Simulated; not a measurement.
Coulomb parameter of the 5f shell of the mendelevium ion Md2+ in the model configuration [Rn] 5f12 6d1, as a second difference U = [E(n + 1) + E(n - 1) - 2 E(n)] / (1)^2 with all orbitals relaxed. "Bare": the charge of the atom changes with n. "Screened": the 6d shell takes up the change at fixed total charge, which measures U(5f,5f) + U(6d,6d) - 2 U(5f,6d). All-electron calculation, scalar-relativistic Kohn-Sham, PBEsol, spin-unpolarised, spherical densities, finite nucleus; Fermi nuclear charge, rms radius 5.89 fm (estimated from 0.836 A^(1/3) + 0.57 fm). Program: a radial shooting solver on a logarithmic mesh with Libxc functionals.

start: configuration [Rn] 5f12 6d1; E - E(n) (eV) 0.000
bare +1: configuration [Rn] 5f13 6d1; E - E(n) (eV) -18.154
bare -1: configuration [Rn] 5f11 6d1; E - E(n) (eV) 32.903
screened +1: configuration [Rn] 5f13; E - E(n) (eV) -9.054
screened -1: configuration [Rn] 5f11 6d2; E - E(n) (eV) 12.324

U(bare) = 14.749 eV, U(screened by 6d) = 3.270 eV, against the Slater integral F0(5f,5f) = 23.864 eV with frozen orbitals.

Time and hardware: 5 timed runs behind this took 0.19 to 0.2 s of wall time each (median 0.19 s), on one thread (processor not recorded).
